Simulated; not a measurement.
Sb+, 50 electrons, occupied as [Kr] 4d10 5s2 5p2. Method: Dirac Kohn-Sham, PBE, spin-unpolarised, spherical densities, point nucleus; open shells fill j = l - 1/2 first; computed with a radial shooting solver on a logarithmic mesh with Libxc functionals.

Normalised radial functions P(r) = r R(r) (large component), r in bohr:

| r | 5p3/2 |
|---|---|
| 0.004832 | 0.0043 |
| 0.007442 | 0.0093 |
| 0.01146 | 0.0197 |
| 0.0178 | 0.0396 |
| 0.02742 | 0.0717 |
| 0.04223 | 0.1115 |
| 0.06505 | 0.1316 |
| 0.101 | 0.0744 |
| 0.1556 | -0.0814 |
| 0.2397 | -0.1963 |
| 0.3691 | -0.0350 |
| 0.5686 | 0.2725 |
| 0.8829 | 0.1846 |
| 1.36 | -0.3252 |
| 2.095 | -0.6710 |
| 3.227 | -0.5373 |
| 5.01 | -0.1967 |
| 7.717 | -0.0272 |

5p3/2 (empty): eigenvalue -11.586 eV, 3 radial nodes at r = 0.127, 0.387, 1.05 bohr, <r> = 2.72 bohr, 90 % of the charge inside 4.05 bohr.

The calculation behind this needed 0.22 s (wall time) on one thread (processor not recorded).
